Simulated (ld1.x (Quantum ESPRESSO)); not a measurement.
## carbon: RRKJ pseudisation with PBE, scalar-relativistic reference atom.

carbon (C), norm-conserving RRKJ (Kleinman–Bylander form), made with ld1.x (Quantum ESPRESSO) 7.5 (PBE, scalar-relativistic). Core [He], reference 2s2 2p0 (charge +2). Waves: 2s (bound): rc 0.75 bohr; 2p (bound, empty): rc 2.00 bohr; 3d channel at 0.05 Ry: rc 2.00 bohr. Local part: all-electron potential smoothed inside 1.75 bohr (lloc = -1). Core correction: Bessel-smoothed model core inside 0.35 bohr. rho0 = 0.005.

Problem. Is a potential produced?

Solution. No. ld1.x (Quantum ESPRESSO) 7.5 stopped with "compute_chi: n is too large": the Bessel-function wave could not be built (negative determinant in compute_phi), and the routine for χ then failed on it.

Time and hardware: the run behind this lasted 0.05 s of wall time on one thread (processor not recorded).
